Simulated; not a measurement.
Compare A (`C1C[SiH2]CO1`) with its isomer B (`CC[SiH]1CO1`).

Calculated with an electronic-structure code (gas phase, PBE0-D4/def2-TZVP geometries, no zero-point term in ΔE). CBS: MP2 limit from def2 TZ/QZ plus the TZ coupled-cluster correction, frozen cores. DFT in def2-TZVPP. B3LYP here is the variant with VWN-RPA as its local correlation; programs differ in this. One conformer a species, not always the lowest.

A:

Z-matrix (Å, degrees):
```
C
O 1 1.414
C 1 1.532 2 110.2
H 1 1.101 2 109.9 3 121.1
H 1 1.091 2 106.2 3 -122.3
C 2 1.422 1 110.4 3 -52.9
Si 3 1.886 1 101.8 2 35.1
H 3 1.092 1 110.6 2 -82.0
H 3 1.091 1 112.1 2 157.3
H 6 1.090 2 107.7 1 163.6
H 6 1.100 2 110.6 1 -78.8
H 7 1.489 3 114.3 1 107.6
H 7 1.487 3 113.5 1 -127.1
```

B:

Z-matrix (Å, degrees):
```
C
C 1 1.529
H 1 1.092 2 111.3
H 1 1.092 2 111.2 3 -120.0
H 1 1.093 2 111.5 3 120.1
Si 2 1.858 1 112.9 3 -61.2
H 2 1.094 1 110.8 3 59.8
H 2 1.096 1 110.4 3 177.6
O 6 1.664 2 117.9 1 77.7
C 6 1.805 2 124.4 1 136.6
H 6 1.484 2 113.0 1 -60.9
H 10 1.088 6 122.3 2 161.0
H 10 1.089 6 122.0 2 -0.2
```

Question: Which is lower in electronic energy at CCSD(T)/CBS, and by how much? (Best estimate.)

Answer: the program gave: B, by 6.4 kcal/mol.

Question: Give E(B) − E(A) in kcal/mol with BLYP-D4, CCSD(T)/def2-TZVPP, r2SCAN-D4, CCSD/def2-TZVPP, B3LYP, PBE-D4, PBE0-D4. (An estimate is asked.)

Answer: The calculation gave: BLYP-D4 -7.3, CCSD(T)/def2-TZVPP -5.7, r2SCAN-D4 -7.0, CCSD/def2-TZVPP -5.5, B3LYP -7.4, PBE-D4 -6.0, PBE0-D4 -4.5. None reverses the order clearly.

Question: Does the order hold for the free energy at 298.15 K (harmonic terms from PBE0-D4)? (Best estimate.)

Answer: Computed: Yes: G(B) − G(A) = -7.5 kcal/mol, for one conformer each. Modes under 60 cm⁻¹, often nearly free rotors, make the harmonic entropy too high.

Largest T1 diagnostic: 0.012.

From r2SCAN to r2SCAN0 (25 % exact exchange), in def2-TZVPP and without D4, E(B) − E(A) moves by +1.3 kcal/mol. Leaving LDA and LC-ωPBE aside and taking each functional with its dispersion term where it has one, the values, not all of them listed here, spread over 3.5 kcal/mol, from B97M-V to BHLYP-D4. LDA lies +4.7 kcal/mol from PBE without D4.

Wall-clock times of runs on species here (13 atoms): BLYP-D4/def2-TZVPP single point (2 runs), 2 to 2.2 s each; LC-wPBE/def2-TZVPP single point (2 runs), 2.8 to 3 s each; BHLYP-D4/def2-TZVPP single point (2 runs), 2.8 to 3.4 s each; r2SCAN-D4/def2-TZVPP single point (2 runs), 4.8 to 5 s each; PBE0-D4/def2-TZVP relaxation (2 runs), 34 to 35 s each; CCSD(T)/def2-TZVPP single point (2 runs), 2.9 to 3.6 min each. They ran on 4 threads of Arm Neoverse V1 (where recorded). Some hosts were shared, and the program was a development build.
